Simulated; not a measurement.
Reactions of `CS[SiH](F)F`.

Computed with an electronic-structure code on PBE0-D4/def2-TZVP structures; ΔE is electronic, products minus reactants. CCSD(T)/CBS is the MP2 limit (def2-TZVPP, def2-QZVPP) plus CCSD(T) − MP2 in def2-TZVPP, frozen cores. This one scheme is used for every species. Functionals use def2-TZVPP. For Ge outer-core shells are correlated without core-valence functions, which leaves a few kJ/mol of doubt a bond. Scalar relativity is left out up to krypton. One conformer a species, not always the lowest.

```
                                                    reaction  PBE-D4 (kJ/mol)  ωB97X-V (kJ/mol)
 `CS[SiH](F)F` + `[OH][GeH3]` → `F[SiH](F)[O][GeH3]` + CH₃SH              -61               -79
                            `CS[SiH](F)F` → `F[Si]F` + CH₃SH              200               212
     `CS[SiH](F)F` + `N=C(O)F` → `C/N=C(/O)F` + `F[SiH](F)S`               19                18
         `CS[SiH](F)F` + `NC(F)S` → `CSC(N)F` + `F[SiH](F)S`              -18               -21
`CS[SiH](F)F` + `CN[SiH2]O` → `CN([SiH2]O)[SiH](F)F` + CH₃SH               -9               -20
                `CS[SiH](F)F` + CH₃OH → `CO[SiH](F)SC` + H–F               35                37
```

(1) Give the CCSD(T)/CBS values in the same order. (An estimate is asked.)

Largest T1 diagnostic: 0.015, for `F[Si]F`.

## Answers

(1) Computed: -81, 208, 19, -21, -22, 33 kJ/mol.

Wall times of runs on species here (2 to 14 atoms): PBE-D4/def2-TZVPP single point (15 runs), 0.2 to 4.1 s each on 2 to 4 threads, plus one NVIDIA H100 GPU for 2 of the runs; PBE0-D4/def2-TZVP vibrational analysis (12 runs), 1.2 s to 3.6 min each on 2 to 4 threads. They ran on various AMD EPYC, Arm Neoverse and Intel Xeon processors (where recorded). Some hosts and some GPUs were shared, so the times are rough. The program was a development build.
